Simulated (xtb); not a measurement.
xtb input:

```bash
xtb mol.xyz --gfn 2 --ohess tight --chrg -1 --uhf 0
```
mol.xyz:
```
4

Sn    -0.28858816     0.31847774    -0.16141530
H     -0.04494078    -0.82448951    -1.31499526
H     -0.84476652    -0.49811483     1.19256524
H      1.13743438     0.97069200     0.24400078
```

**Question.** Predict the final energy.

**Answer.** -3.83457 Eh (GFN2-xTB).

Whether it binds its extra electron was not tested at this geometry.
